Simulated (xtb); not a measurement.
A geometry relaxed with GFN2-xTB (xtb), charge 0, multiplicity 1:

```xyz
4

C     -0.1179     0.0021     0.0038
S      1.4862    -0.0265    -0.0485
H     -0.7006    -0.9096     0.0217
H     -0.6677     0.9340     0.0230
```

Q: Write the SMILES and the bond lengths and angles.

A: `C=S`
Bonds (Å): C1–S2 1.605, C1–H3 1.082, C1–H4 1.082. Angles (°): S2–C1–H3 121.6, S2–C1–H4 121.6, H3–C1–H4 116.8.
